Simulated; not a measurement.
Values are calculated unless marked as measured or tabulated.
Rn, configuration [Rn]. Code: a radial shooting solver on a logarithmic mesh with Libxc functionals. Model: Dirac Kohn-Sham, Slater X-alpha with alpha = 0.575, spin-unpolarised, spherical densities, finite nucleus; Fermi nuclear charge, rms radius 5.6915 fm.

Spin-orbit splittings of the eigenvalues, e(l+1/2) - e(l-1/2), with zeta = 2 splitting/(2l+1) and mean radii in bohr:

shell  occ.  splitting (eV)  zeta (eV)  <r> j=l-1/2  <r> j=l+1/2
2p        6            2739       1826      0.05110      0.06052
3p        6           618.7      412.4       0.1535       0.1707
3d       10           129.5      51.79       0.1478       0.1529
4p        6           155.5      103.7       0.3572       0.3928
4d       10           28.91      11.56       0.3938       0.4049
4f       14           6.949      1.985       0.4066       0.4124
5p        6           32.61      21.74       0.8142       0.9001
5d       10           4.351      1.740        1.068        1.104
6p        6           3.406      2.270        2.281        2.697

Cost: the calculation behind this took 0.15 s (wall time) on one thread (processor not recorded).
